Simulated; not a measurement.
Ionisation ladder of mercury, from Hg44+ to Hg65+. Each ion is in the ground configuration listed by NIST, and IE = E(next ion) - E(this ion). All-electron calculation, scalar-relativistic Kohn-Sham, PBE, spin-unpolarised, spherical densities, point nucleus. Program: a radial shooting solver on a logarithmic mesh with Libxc functionals.

species      configuration  IE, Delta-SCF (eV)  <r> HOMO (bohr)  IE, NIST (eV)       kind  error (eV)
Hg44+                 [Kr]              2398.0            0.371           2354     theory       +44.0
Hg45+    [Ar] 3d10 4s2 4p5              2460.1            0.369           2412     theory       +48.1
Hg46+    [Ar] 3d10 4s2 4p4              2522.5            0.367           2478     theory       +44.5
Hg47+    [Ar] 3d10 4s2 4p3              2585.1            0.366           2539     theory       +46.1
Hg48+    [Ar] 3d10 4s2 4p2              2647.9            0.364           2745     theory       -97.1
Hg49+    [Ar] 3d10 4s2 4p1              2710.7            0.362           2815     theory      -104.3
Hg50+        [Ar] 3d10 4s2              2999.3            0.350           2981     theory       +18.3
Hg51+        [Ar] 3d10 4s1              3064.8            0.349           3050  semi-emp.       +14.9
Hg52+            [Ar] 3d10              5098.1            0.160           5055     theory       +43.1
Hg53+             [Ar] 3d9              5242.2            0.158           5191     theory       +51.2
Hg54+             [Ar] 3d8              5387.7            0.157           5335     theory       +52.7
Hg55+             [Ar] 3d7              5534.7            0.156           5490     theory       +44.7
Hg56+             [Ar] 3d6              5683.1            0.155           5636     theory       +47.1
Hg57+             [Ar] 3d5              5832.9            0.154           5780     theory       +52.9
Hg58+             [Ar] 3d4              5984.0            0.153           6041     theory       -57.0
Hg59+             [Ar] 3d3              6136.6            0.152           6192     theory       -55.4
Hg60+             [Ar] 3d2              6290.4            0.151           6356     theory       -65.6
Hg61+             [Ar] 3d1              6445.4            0.150           6508     theory       -62.6
Hg62+                 [Ar]              7087.6            0.168           6933     theory      +154.6
Hg63+         [Ne] 3s2 3p5              7226.5            0.167           7066     theory      +160.5
Hg64+         [Ne] 3s2 3p4              7365.8            0.167           7211     theory      +154.8
Hg65+         [Ne] 3s2 3p3              7505.3            0.166           7350     theory      +155.3

Reference values: NIST Atomic Spectra Database (exp. = measured, semi-emp. = semi-empirical, theory = theoretical value adopted there). The ionisation energy per charge of the ion left behind rises most, in proportion, at Hg52+ ([Ar] 3d10), from 58.938 to 96.191 eV. Spin polarisation and multiplet splitting are left out, so open shells lie too high by an amount that depends on their filling. Spin-orbit splitting is averaged out at the scalar-relativistic level.

Beside tabulated values, note that spin-unpolarised runs miss the spin-polarisation part of the exchange energy of open shells.

Cost: 23 timed runs behind this took 0.09 to 0.15 s of wall time each (median 0.11 s), on one thread (processor not recorded).
